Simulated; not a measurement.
Geometry optimisation, DFT PBEsol, scalar-relativistic, plane waves, PAW.

Input:

```yaml
crystal:
  lattice:
    - [10.04, 0.0, 0.0]
    - [-5.02, 8.694895, 0.0]
    - [0.0, 0.0, 13.0]
  atoms:
    - { symbol: B, position: [0.0, 0.0, 0.0769231] }
    - { symbol: "N", position: [0.1666667, 0.0833333, 0.0769231] }
    - { symbol: B, position: [0.0, 0.25, 0.0769231] }
    - { symbol: "N", position: [0.1666667, 0.3333333, 0.0769231] }
    - { symbol: B, position: [0.0, 0.5, 0.0769231] }
    - { symbol: "N", position: [0.1666667, 0.5833333, 0.0769231] }
    - { symbol: B, position: [0.0, 0.75, 0.0769231] }
    - { symbol: "N", position: [0.1666667, 0.8333333, 0.0769231] }
    - { symbol: B, position: [0.25, 0.0, 0.0769231] }
    - { symbol: "N", position: [0.4166667, 0.0833333, 0.0769231] }
    - { symbol: B, position: [0.25, 0.25, 0.0769231] }
    - { symbol: "N", position: [0.4166667, 0.3333333, 0.0769231] }
    - { symbol: B, position: [0.25, 0.5, 0.0769231] }
    - { symbol: "N", position: [0.4166667, 0.5833333, 0.0769231] }
    - { symbol: B, position: [0.25, 0.75, 0.0769231] }
    - { symbol: "N", position: [0.4166667, 0.8333333, 0.0769231] }
    - { symbol: B, position: [0.5, 0.0, 0.0769231] }
    - { symbol: "N", position: [0.6666667, 0.0833333, 0.0769231] }
    - { symbol: B, position: [0.5, 0.25, 0.0769231] }
    - { symbol: "N", position: [0.6666667, 0.3333333, 0.0769231] }
    - { symbol: B, position: [0.5, 0.5, 0.0769231] }
    - { symbol: "N", position: [0.6666667, 0.5833333, 0.0769231] }
    - { symbol: B, position: [0.5, 0.75, 0.0769231] }
    - { symbol: "N", position: [0.6666667, 0.8333333, 0.0769231] }
    - { symbol: B, position: [0.75, 0.0, 0.0769231] }
    - { symbol: "N", position: [0.9166667, 0.0833333, 0.0769231] }
    - { symbol: B, position: [0.75, 0.25, 0.0769231] }
    - { symbol: "N", position: [0.9166667, 0.3333333, 0.0769231] }
    - { symbol: B, position: [0.75, 0.5, 0.0769231] }
    - { symbol: "N", position: [0.9166667, 0.5833333, 0.0769231] }
    - { symbol: B, position: [0.75, 0.75, 0.0769231] }
    - { symbol: "N", position: [0.9166667, 0.8333333, 0.0769231] }
    - { symbol: Au, position: [0.7562898, 0.052112, 0.2469231], spin: 1.0 }
magnetization:
  spin_polarized: true
basis:
  ecutwfc: 420.0
kpoints:
  mp_grid: { grid: [1, 1, 1] }
hamiltonian:
  xc: pbesol
scf:
  occupations: { method: fermi_dirac, width: 0.05 }
  lower_state_search: "off"
relax:
  f_tol: 0.03
  max_steps: 60
  adjacent_minimum: "off"
output:
  write_density: true
  write_potential: true
  elf: true
  volumetric_format: npy
```

Command:

```bash
$ dft run input.yaml --threads 4 --pin off --max-ram 10240MiB --backend cpu --events-out ev --progress --plain --runs-dir out
```

Q: Where does it end, and by what steps?

A: The forces met the threshold. The force dipped under the threshold on the way, but the program's further checks kept it going. Limits of this set-up: coarse k mesh, slab without dipole correction. After 12 steps the energy has fallen by 0.214 eV; Au33 moved furthest, 1.08 Å.

```
step  energy less start (eV)  largest force component (eV/Å)  accepted
   0                  0.0000                           1.040       yes
   1                 -0.1536                           0.277       yes
   2                 -0.1675                           0.160       yes
   3                 -0.1750                           0.112       yes
   4                 -0.1882                           0.069       yes
   5                 -0.1996                           0.072       yes
   6                 -0.2076                           0.027       yes
   7                 -0.2076                           0.027       yes
   8                 -0.2116                           0.123       yes
   9                 -0.2133                           0.072       yes
  10                 -0.2135                           0.040       yes
  11                 -0.2142                           0.036       yes
  12                 -0.2144                           0.027       yes
```

```xyz
33
Lattice="10.0400 0.0000 0.0000 -5.0200 8.6949 0.0000 0.0000 0.0000 13.0000" Properties=species:S:1:pos:R:3
B 0.035 -0.009 0.989
N 1.287 0.716 0.981
B -1.221 2.167 0.993
N 0.033 2.890 0.980
B -2.477 4.343 0.988
N -1.223 5.064 0.980
B -3.733 6.513 0.987
N -2.478 7.237 0.988
B 2.539 -0.009 0.988
N 3.793 0.717 0.997
B 1.287 2.165 0.981
N 2.542 2.890 0.980
B 0.032 4.339 0.980
N 1.287 5.063 0.979
B -1.225 6.511 0.988
N 0.030 7.234 0.995
B 5.035 -0.018 1.039
N 6.307 0.716 1.043
B 3.795 2.167 0.993
N 5.050 2.894 0.996
B 2.542 4.339 0.980
N 3.797 5.064 0.981
B 1.287 6.511 0.993
N 2.544 7.234 0.996
B 7.580 -0.018 1.037
N 8.821 0.717 0.996
B 6.307 2.186 1.039
N 7.565 2.894 0.996
B 5.052 4.343 0.988
N 6.307 5.064 0.987
B 3.800 6.511 0.988
N 5.053 7.237 0.988
Au 6.301 0.715 3.395
```

Time of the run: 69 s on 4 threads of AMD EPYC 7R13 Processor (Zen 3) (shared host), peak memory 1.3 GiB.
